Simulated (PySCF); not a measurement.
Cost of one run: excited-state job, `[SiH3]SC1CC1`.

Method: TDDFT PBE0/def2-SVPD, vertical, gas phase, core orbitals frozen in the response (PySCF 2.14.0, density-fitted response routines). Geometry: GFN2-xTB, MD frame at 625 fs, 300 K. Work: 5 singlets by full TDDFT, polarisability, density fitting. The command runs a driver script over a list of jobs; the input below is this job's line of settings and its coordinates in Å.

Command:
```bash
OMP_NUM_THREADS=1 python probes_run.py task.json out
```

Input:
```
{"job": {"kind": "uv", "xc": "PBE0", "basis": "def2-SVPD", "nstates": 5, "ntriplets": 0}, "charge": 0, "multiplicity": 1}
Si    -2.615000    -0.111100     1.215800
S     -1.257300     1.098200    -0.007200
C      0.280600     0.527000     0.611800
C      0.809500    -0.907800     0.801600
C      1.264400    -0.125700    -0.345500
H     -2.705800    -1.518800     0.688100
H     -2.120100    -0.314900     2.560100
H     -3.825500     0.609700     1.091700
H      0.692400     1.408000     1.229300
H      0.183800    -1.801100     0.699900
H      1.464100    -1.012900     1.661700
H      2.317400     0.122900    -0.277400
H      0.863300    -0.491400    -1.315600
```

Hardware: one thread of an Arm Neoverse V1, shared host. PySCF's memory limit was set to 1200 MB.

The basis has 175 functions.

**Question.** What wall time should be expected on this hardware?

**Answer.** About 14 s. The SCF took 12 cycles.

**Question.** Estimate the peak memory.

**Answer.** About 0.74 GiB. Peak memory is the resident size of the whole Python process, interpreter and libraries included.

**Question.** At this speed, how long would 100 such jobs take on 64 cores, one job a core?

**Answer.** 100/64 gives 2 rounds of 14 s, about 28 s of wall time and 0.39 core-hours, if the jobs don't slow each other.

The SCF part of the output:
```
coarse grid: 11472 points
cycle   1  E = -805.9758848952  dE =  3.997e-01  |g| = 2.658e-01  |ddm| = 4.664e+00
cycle   2  E = -805.9738913166  dE =  1.994e-03  |g| = 2.896e-01  |ddm| = 9.644e-01
cycle   3  E = -805.9979202181  dE = -2.403e-02  |g| = 2.745e-02  |ddm| = 4.905e-01
cycle   4  E = -805.9980856698  dE = -1.655e-04  |g| = 1.461e-02  |ddm| = 9.972e-02
cycle   5  E = -805.9981452323  dE = -5.956e-05  |g| = 3.668e-03  |ddm| = 3.550e-02
cycle   6  E = -805.9981483160  dE = -3.084e-06  |g| = 1.156e-03  |ddm| = 8.144e-03
final grid: 100272 points
cycle   7  E = -806.0862615710  dE = -2.166e-05  |g| = 6.986e-03  |ddm| = 9.118e-02
cycle   8  E = -806.0862520170  dE =  9.554e-06  |g| = 9.102e-03  |ddm| = 2.693e-02
cycle   9  E = -806.0862747304  dE = -2.271e-05  |g| = 3.862e-04  |ddm| = 1.586e-02
cycle  10  E = -806.0862747700  dE = -3.969e-08  |g| = 1.630e-04  |ddm| = 1.276e-03
cycle  11  E = -806.0862747769  dE = -6.824e-09  |g| = 4.941e-05  |ddm| = 3.837e-04
cycle  12  E = -806.0862747775  dE = -6.257e-10  |g| = 1.277e-05  |ddm| = 1.224e-04
converged SCF energy = -806.0862747775
```

On the final grid dE counts from the start density on that grid.

Times come from a shared host and carry two figures at best.
